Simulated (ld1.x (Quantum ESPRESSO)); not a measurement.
# Building the PAW potential for Tc (LDA (PZ), scalar-relativistic).

| Item | Value |
| --- | --- |
| Element | Tc (Z = 43) |
| Generator | ld1.x (Quantum ESPRESSO) 7.5 |
| Type | PAW |
| Functional | LDA (PZ) |
| Relativity | scalar-relativistic |
| Frozen core | [Ar] 3d10 |
| Valence charge | 15 |
| Reference configuration | 4s2 4p6 4d5 5s2 5p0 |
| Partial waves | 4s (bound): rcut 1.40, rcutus 1.60 bohr; 5s (bound): rcut 1.40, rcutus 1.60 bohr; 4p (bound): rcut 1.70, rcutus 2.15 bohr; 5p (bound, empty): rcut 1.70, rcutus 2.15 bohr; 4d (bound): rcut 1.30, rcutus 1.55 bohr; 4d channel at 0.6 Ry: rcut 1.30, rcutus 1.55 bohr |
| Local potential | all-electron potential smoothed inside 1.20 bohr (lloc = -1) |
| Core correction | Bessel-smoothed model core inside 1.10 bohr |
| Augmentation charge | BG, radius 1.40 bohr |

Problem. Does the generator finish with these settings?

Solution. Yes, a potential is produced.

Problem. Is the overlap operator S = 1 + Σ q|β⟩⟨β| positive definite (Bessel basis up to 400 Ry)?

Solution. No: its lowest eigenvalue is -0.509, in the s channel, so the generalised eigenproblem breaks down once the basis is large enough.

Its largest configuration-test error is +13 meV (4s2 4p6 4d5 5s0 5p0). Test run stopped at test 3 of 9 (negative rho).

The ghost test of this file was not conclusive. Its overlap operator is not positive definite in a basis up to 400 Ry (lowest eigenvalue s -0.51, p -0.45), so the file is unfit for use: the generalised eigenproblem breaks down once the basis is large enough, and its test numbers describe a broken file.

Cost: the calculation behind this needed 2 s (wall time) on one thread (processor not recorded).
